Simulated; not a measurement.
Values are calculated unless marked as measured or tabulated.
Species: neutral mendelevium. Configuration: [Rn] 5f13 7s2. Code: a radial shooting solver on a logarithmic mesh with Libxc functionals. Model: scalar-relativistic Kohn-Sham, PBEsol, spin-polarised, spherical densities, point nucleus; open shells are filled with parallel spins first (spin-orbit coupling, left out, can overturn this in heavy ions); hard spherical wall at 15 bohr. Some entries of the table are withheld. Estimate them.

orbital  occ.  eigenvalue (eV)  r(max) (bohr)  <r^2> (bohr^2)
1s down     1        -146646.7       0.006743       0.0001976
1s up       1        -146646.6       0.006743       0.0001976
2s up       1        -28451.70        0.04144        0.002918
2s down     1        -28451.69        0.04144        0.002918
2p up       3        -22691.41        0.03660        0.002775
2p down     3        -22691.40        0.03660        0.002775
3s up       1        -7387.655         0.1182         0.01876
3s down     1        -7387.510         0.1182         0.01876
3p up       3        -5824.536         0.1237         0.02106
3p down     3        -5824.380         0.1237         0.02106
3d up       5        -4675.358         0.1016         0.01770
3d down     5        -4675.233         0.1016         0.01770
4s up       1        -1978.054         0.2622         0.08496
4s down     1        -1977.955         0.2623         0.08496
4p up       3        -1470.428         0.2855          0.1024
4p down     3        -1470.343         0.2855          0.1024
4d up       5        -1032.635         0.2880          0.1106
4d down     5        -1032.540         0.2880          0.1106
4f up       7        -592.6114         0.2457          0.1041
4f down     7        -592.4673         0.2457          0.1041
5s up       1        -455.5434         0.5323          0.3445
5s down     1        -455.1145         0.5322          0.3443
5p up       3        -292.3419         0.5982          0.4485
5p down     3        -291.8054         0.5981          0.4482
5d up       5        -141.7349         0.6662          0.6044
5d down     5        -141.1280         0.6659          0.6042
6s up       1         -62.3565          1.115           1.681
6s down     1         -61.8462          1.116           1.686
6p up       3         -25.4930          1.373           2.846
6p down     3         -25.1491          1.375           2.865
5f up       7          -5.6850         0.8045           1.485
5f down     6          -5.1227         0.8045           1.512
7s up       1              (1)          3.137           16.27
7s down     1              (2)          3.152           16.41
7p up       0          -0.7475          4.930           41.00
7p down     0          -0.7415          4.949           41.27
6d up       0              (3)          2.427           21.62
6d down     0              (4)          2.477           22.57
6f down     0           2.1881            (5)           95.59
6f up       0           2.1936            (6)           95.57

Answer. 
(1) 7s up eigenvalue (eV): -4.1334
(2) 7s down eigenvalue (eV): -4.0961
(3) 6d up eigenvalue (eV): -0.3939
(4) 6d down eigenvalue (eV): -0.3417
(5) 6f down r(max) (bohr): 9.861
(6) 6f up r(max) (bohr): 9.861

The run behind this took 0.57 s of wall time on one thread of Arm Neoverse N1. The host was shared, so the time is rough.
